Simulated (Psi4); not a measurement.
Al2Br2Cl4, singlet, geometry from GFN2-xTB (such geometries of metal compounds can be far from the true shape). Base run: B3LYP/cc-pVDZ (Psi4).

Geometry (Å):
```xyz
8

Al     1.7172     0.0033    -0.1155
Al    -1.6884    -0.0036     0.1250
Br    -0.0229     1.7814    -0.4575
Cl     2.0890     0.0000     1.8708
Cl     2.8162     0.0111    -1.8046
Br    -0.0136    -1.7837    -0.4502
Cl    -1.7775     0.0098     2.1438
Cl    -3.0136    -0.0185    -1.3933
```
Charge 0, spin multiplicity 1.
All else is at Psi4's defaults (density fitting; Cartesian or spherical functions as each basis is defined).

Each row names what was changed in the base input (with any setting that the change needs).

| change | basis functions | E (Eh) | dipole (D) | core-seconds (rough) |
|---|---|---|---|---|
| base | 162 | -7474.22812 | 0.20 | 20 |
| basis = STO-3G | 90 | -7392.26211 | 0.29 | 4 |
| basis = 3-21G | 124 | -7438.18246 | 0.26 | 7 |
| basis = 6-31G | 136 | -7473.25463 | 0.15 | 7 |
| basis = pcseg-1 | 162 | -7473.89078 | 0.26 | 10 |
| basis = def2-SVP | 172 | -7473.19681 | 0.17 | 9 |
| basis = def2-SV(P) | 172 | -7473.19681 | 0.17 | 10 |
| basis = 6-31G** | 184 | -7473.58041 | 0.22 | 10 |
| basis = 6-31G* | 184 | -7473.58041 | 0.22 | 10 |
| basis = cc-pV(D+d)Z | 192 | -7474.25226 | 0.19 | 20 |
| basis = aug-cc-pVDZ | 234 | -7474.24461 | 0.24 | 20 |
| basis = def2-SVPD | 238 | -7473.23138 | 0.26 | 20 |
| basis = 6-311G** | 244 | -7474.53044 | 0.28 | 10 |

Totals compare only among sets that treat the same electrons; sets with core potentials leave the core out.
